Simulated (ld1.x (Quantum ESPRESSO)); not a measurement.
# Scattering properties, ultrasoft potential for berkelium (Bk)

ld1.x (Quantum ESPRESSO) 7.5 input, shortened:

```
&input
   title='Bk', zed=97., rel=1, dft='PBESOL', iswitch=3,
   config='[Rn] 5f9 6d0 7s0 7p0'
 /
 &inputp
   pseudotype=3, tm=.true., lloc=-1, rcloc=2.45,
   nlcc=.true., new_core_ps=.true., rcore=1.20,
   which_augfun='PSQ', rmatch_augfun_nc=.true.
 /
8
6S  1  0   2.00   0.00  2.40  2.65  0.0
7S  2  0   0.00   0.00  2.40  2.65  0.0
6P  2  1   6.00   0.00  3.00  3.30  0.0
7P  3  1   0.00   0.00  3.00  3.30  0.0
6D  3  2   0.00   0.00  3.15  3.95  0.0
6D  3  2   0.00   4.30  3.15  3.95  0.0
5F  4  3   9.00   0.00  1.12  1.18  0.0
5F  4  3   0.00   0.05  1.12  1.18  0.0
 &test
   configts(1)='5f9 6s2 6p6 6d0 7s0 7p0'
 /
```

The phase is arctan(r·u′/u) with u = r·R(r), unwrapped; energies in Ry, scanned from -7 to 5 Ry. A pole is an energy at which the radial function vanishes at the test radius. The pseudo phase is shifted by a multiple of π to meet the all-electron one at the reference energy, and phase errors are pseudo minus all-electron; the curves can meet again beyond the range given. Levels narrower than the energy grid can be missing from the lists of poles.

Task: For each channel, where are the poles, and over which energies does the pseudopotential scatter like the atom?

Result:

```
channel  radius (bohr)  reference energy (Ry)  poles, all-electron       poles, pseudo  unbroken range about the reference energy with phases within 0.05 rad  phase error 1 Ry above the reference energy (rad)
      s           4.29                  -1.11   -5.05, -0.72, 2.48  -5.05, -0.72, 2.55                                                              below 0.6                                             +0.001
      p           4.29                  -0.71    -2.77, 0.16, 3.71   -2.77, 0.13, 2.54                                                              below 0.8                                             -0.012
      d           4.29                  -0.96          -0.81, 1.60         -0.83, 0.98                                                           -1.0 to -0.7                                             -1.947
      f           4.29                  -1.30    -1.28, 0.86, 3.78   -1.28, 0.86, 3.81                                                        the whole range                                             +0.000
```

Phases in the d channel:

| E (Ry) | all-electron | pseudo |
| --- | --- | --- |
| -7.00 | 1.477 | 1.477 |
| -6.48 | 1.473 | 1.473 |
| -5.96 | 1.468 | 1.468 |
| -5.44 | 1.463 | 1.462 |
| -4.92 | 1.456 | 1.456 |
| -4.40 | 1.448 | 1.447 |
| -3.88 | 1.438 | 1.437 |
| -3.36 | 1.425 | 1.423 |
| -2.84 | 1.407 | 1.403 |
| -2.32 | 1.379 | 1.373 |
| -1.80 | 1.328 | 1.314 |
| -1.28 | 1.132 | 1.088 |
| -0.76 | -1.627 | -1.671 |
| -0.24 | -1.933 | -2.785 |
| 0.28 | -3.392 | -4.516 |
| 0.80 | -4.501 | -4.683 |
| 1.32 | -4.666 | -4.757 |
| 1.84 | -4.747 | -4.819 |
| 2.36 | -4.826 | -4.906 |
| 2.88 | -4.986 | -5.146 |
| 3.40 | -6.429 | -6.908 |
| 3.92 | -7.620 | -7.627 |
| 4.44 | -7.758 | -7.758 |
| 4.96 | -7.815 | -7.819 |

Time and hardware: the run behind this needed 2.7 s of wall time on one thread (processor not recorded).
